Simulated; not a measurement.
Am+, configuration [Rn] 5f7 6f1 (not the ground configuration).

All-electron calculation, non-relativistic Kohn-Sham, BLYP, spin-polarised, spherical densities, point nucleus; open shells are filled with parallel spins first (spin-orbit coupling, left out, can overturn this in heavy ions); relativity is left out, which matters for an element this heavy. Program: a radial shooting solver on a logarithmic mesh with Libxc functionals.

Energy parts (hartree):
| part | energy |
|---|---|
| total | -27700.8495 |
| kinetic | 27696.3633 |
| electron-nucleus | -65695.6339 |
| Hartree | 10758.4139 |
| exchange-correlation | -459.9929 |

Orbitals (lengths in bohr, moments of r in powers of bohr; r(max) is where P^2 peaks; r(90%) holds 90 % of the orbital's charge):
orbital  occ.  eigenvalue (hartree)   r(max)      <r^2>  r(90%)       <r^4>
1s down     1             -3946.742  0.01057  0.0003383  0.0283   2.879e-07
1s up       1             -3946.742  0.01057  0.0003383  0.0283   2.879e-07
2s up       1             -689.1010  0.05713   0.005182   0.102  0.00004482
2s down     1             -689.0983  0.05713   0.005181   0.102  0.00004482
2p up       3             -667.4784  0.04419   0.003801  0.0903  0.00002772
2p down     3             -667.4769  0.04419   0.003801  0.0903  0.00002772
3s up       1             -175.5707   0.1541    0.03107   0.240    0.001427
3s down     1             -175.5313   0.1541    0.03107   0.240    0.001427
3p up       3             -164.9135   0.1443    0.02830   0.233    0.001234
3p down     3             -164.8773   0.1443    0.02829   0.233    0.001234
3d up       5             -144.9912   0.1123    0.02134   0.208   0.0007820
3d down     5             -144.9646   0.1123    0.02134   0.208   0.0007818
4s up       1             -45.10369   0.3347     0.1382   0.498     0.02700
4s down     1             -45.08889   0.3347     0.1381   0.498     0.02697
4p up       3             -40.12920   0.3310     0.1382   0.502     0.02758
4p down     3             -40.11333   0.3311     0.1381   0.502     0.02754
4d up       5             -30.83710   0.3180     0.1361   0.507     0.02819
4d down     5             -30.81788   0.3180     0.1360   0.507     0.02813
4f up       7             -17.91910   0.2680     0.1257   0.505     0.02752
4f down     7             -17.88847   0.2681     0.1255   0.505     0.02741
5s up       1             -10.02952   0.6832     0.5764    1.01      0.4640
5s down     1              -9.89434   0.6818     0.5735    1.01      0.4597
5p up       3              -8.06855   0.7025     0.6262    1.06      0.5578
5p down     3              -7.92705   0.7008     0.6229    1.06      0.5527
5d up       5              -4.62352   0.7504     0.7737    1.20      0.8985
5d down     5              -4.47068   0.7480     0.7707    1.20      0.8956
6s up       1              -1.66620    1.468      2.919    2.30       12.31
6s down     1              -1.56692    1.484      3.032    2.35       13.37
6p up       3              -1.12610    1.610      3.731    2.63       20.81
6p down     3              -1.04783    1.638      3.936    2.71       23.42
5f up       7              -0.70684   0.9116      1.701    1.88       5.927
5f down     0              -0.56219   0.9107      1.870    1.99       7.811
6f up       1              -0.08987    7.588      80.29    12.2        9453

The highest occupied level is 6f up at -2.445 eV. The configuration is held as typed, so some empty levels lie below it. The density falls to 0.001 e/bohr^3 at r = 3.79 bohr. Spin moment in Bohr magnetons: 8. Virial ratio -V/T = 2.00016. The electron density at the nucleus is 6.196e+05 e/bohr^3. Summed over all electrons, <r^2> = 138.5 bohr^2, which gives a Langevin (diamagnetic) susceptibility term of -110 x 10^-6 cm^3/mol. The spin density at the nucleus is -0.392 e/bohr^3 (1s 0.004, 2s -0.409, 3s -1.026, 4s 0.242, 5s -4.510, 6s 5.307).

Cost: the run behind this needed 0.45 s of wall time on one thread (processor not recorded).
